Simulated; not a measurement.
Isolated molecules relaxed with PBE0-D4/def2-TZVP; ΔE leaves out vibrations. CBS: MP2 limit from def2 TZ/QZ plus the TZ coupled-cluster correction, frozen cores. This one scheme is used for every species. Each species was taken in one conformer, which may not be the lowest.

Reaction (ligand exchange at the Si–C bond): `[SiH3]SC[SiH2]Cl` + `N=CO` → `O/C=N/[SiH2]Cl` + `CS[SiH3]`

```csv
level,ΔE (kJ/mol)
SCS-MP2/def2-TZVPP,-71.7
HF/def2-QZVPP,-87.7
SCS-MP2/def2-QZVPP,-71.6
HF/CBS(def2),-87.8
```

Task: What does CCSD(T)/CBS give? (An estimate is asked.)

Result: the program gave: -66.2 kJ/mol. The listed levels differ from it by -5.5, -21.5, -5.4, -21.6 kJ/mol.

Largest T1 diagnostic among the species: 0.014.

In def2-TZVPP, CCSD(T) changes the Hartree–Fock value by +20.0 kJ/mol (the triples alone add +1.9 kJ/mol) and MP2 changes it by +17.3 kJ/mol. The D4 term adds +9.1 kJ/mol with B3LYP and +5.2 kJ/mol with PBE0; it sums over pairs of atoms, weighted by their polarisabilities, and B3LYP, whose exchange is more repulsive, gets the larger term.

B3LYP here is the variant with VWN-RPA as its local correlation; programs differ in this.

CCSD(T)/CBS has its own doubt, a few kJ/mol and more with outer-core shells, so smaller differences from it don't rank the levels.

Wall-clock times of runs on species here (6 to 12 atoms): PBE0-D4/def2-TZVPP single point (4 runs), 0.85 to 6 s each on 2 to 4 threads; CCSD(T)/def2-QZVPP single point, 9.2 min on 2 threads. They ran on Arm Neoverse V2 or Intel Xeon Platinum 8375C. The hosts were shared, and the program was a development build.
